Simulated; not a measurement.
Reaction (ligand exchange at the Al–O bond): `C[O][Al]([OH])[F]` + NH₃ → `[NH2][Al]([OH])[F]` + CH₃OH

Program: an electronic-structure code. Geometries: PBE0-D4/def2-TZVP. ΔE: electronic, gas phase. CCSD(T)/CBS is the MP2 limit (def2-TZVPP, def2-QZVPP) plus CCSD(T) − MP2 in def2-TZVPP, frozen cores. This one scheme is used for every species. Functionals use def2-TZVPP. B3LYP here is the variant with VWN-RPA as its local correlation; programs differ in this. One conformer a species, not always the lowest.

`C[O][Al]([OH])[F]`:

Cartesian coordinates in Å:
```
C 0.607 -1.479 -0.180
O 0.025 -0.570 0.712
Al -0.538 0.997 0.601
O -0.464 1.835 -0.858
F -1.166 1.701 1.945
H -0.010 -2.380 -0.247
H 1.597 -1.772 0.184
H 0.721 -1.064 -1.188
H -0.773 2.732 -0.968
```

NH₃:

```xyz
4

N     0.248   -0.077   -0.109
H    -0.288    0.487   -0.757
H    -0.323   -0.879    0.130
H     0.362    0.469    0.736
```

`[NH2][Al]([OH])[F]`:

```xyz
7

N    -0.794    0.897   -0.227
Al    0.175   -0.362    0.518
O     1.342   -1.280   -0.280
F    -0.062   -0.680    2.113
H    -1.487    1.434    0.268
H    -0.745    1.185   -1.189
H     1.570   -1.192   -1.202
```

CH₃OH:

Z-matrix (Å, degrees):
```
C
O 1 1.409
H 1 1.097 2 112.4
H 1 1.090 2 107.0 3 -118.5
H 1 1.097 2 112.4 3 123.0
H 2 0.959 1 108.5 3 -61.6
```

| level | ΔE (kcal/mol) | difference from CCSD(T)/CBS |
| --- | --- | --- |
| revPBE-D4 | 9.6 | -0.4 |
| BLYP-D4 | 10.8 | 0.8 |
| ωB97M-V | 10.0 | 0.0 |
| B2PLYP | 10.6 | 0.6 |
| PBE | 9.4 | -0.6 |
| revPBE | 9.3 | -0.7 |
| r2SCAN | 10.3 | 0.3 |
| B3LYP | 10.3 | 0.3 |
| r2SCAN0 | 10.1 | 0.1 |
| CAM-B3LYP | 10.3 | 0.3 |
| HF/def2-SVP | 11.0 | 1.0 |
| CCSD/def2-SVP | 11.4 | 1.4 |
| HF/def2-TZVPP | 10.8 | 0.8 |
| CCSD(T)/def2-TZVPP | 10.4 | 0.4 |
| HF/def2-QZVPP | 10.8 | 0.8 |
| MP2/CBS(def2) | 10.3 | 0.3 |
| CCSD(T)/CBS | 10.0 | 0 |

Largest T1 diagnostic among the species: 0.012.

At CCSD(T), def2-SVP lies +1.4 kcal/mol from the extrapolated value and def2-TZVPP +0.4 kcal/mol. Leaving LDA and LC-ωPBE aside and taking each functional with its dispersion term where it has one, the values, not all of them listed here, spread over 1.3 kcal/mol, from HSE06-D4 to BHLYP-D4.

CCSD(T)/CBS has its own doubt, a few kJ/mol and more with outer-core shells, so smaller differences from it don't rank the levels.

Wall times of runs on species here (4 to 9 atoms): CCSD(T)/def2-SVP single point (4 runs), 0.51 to 8 s each; PBE0-D4/def2-TZVPP single point (4 runs), 0.46 to 4.1 s each; HSE06-D4/def2-TZVPP single point, 1.8 s; B97M-V/def2-TZVPP single point (4 runs), 1.2 to 11 s each; MP2/def2-QZVPP single point, 9 s; PBE0-D4/def2-TZVP vibrational analysis (4 runs), 7.5 s to 4 min each. They ran on 2 threads of AMD EPYC 7R13 (where recorded). Some hosts were shared, so the times are rough. The program was a development build.
